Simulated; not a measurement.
These are PBE0-D3(BJ)/def2-SVP // PBE-D3(BJ)/def2-SVP values and carry that method's errors. Gas-phase values, no solvent. One relaxed conformer stands for a flexible species; it need not be the lowest.  In the def2 sets, heavy atoms carry core potentials.

Reference species: football cage [(HSn)11(vinylSn)O14(OH)6]2+, six-coordinate site (charge +2, multiplicity 1).

The HOMO–LUMO gap is 5.40 eV and the LUMO comes out as -7.46 eV.

Changed species: football cage [(HSn)11(isopropylSn)O14(OH)6]2+, six-coordinate site (Y = isopropyl; the reference has Y = vinyl).

What does the change do to the HOMO–LUMO gap and LUMO?

the HOMO–LUMO gap decreases by 0.38 eV, to 5.02 eV; the LUMO increases by 0.05 eV, to -7.41 eV.
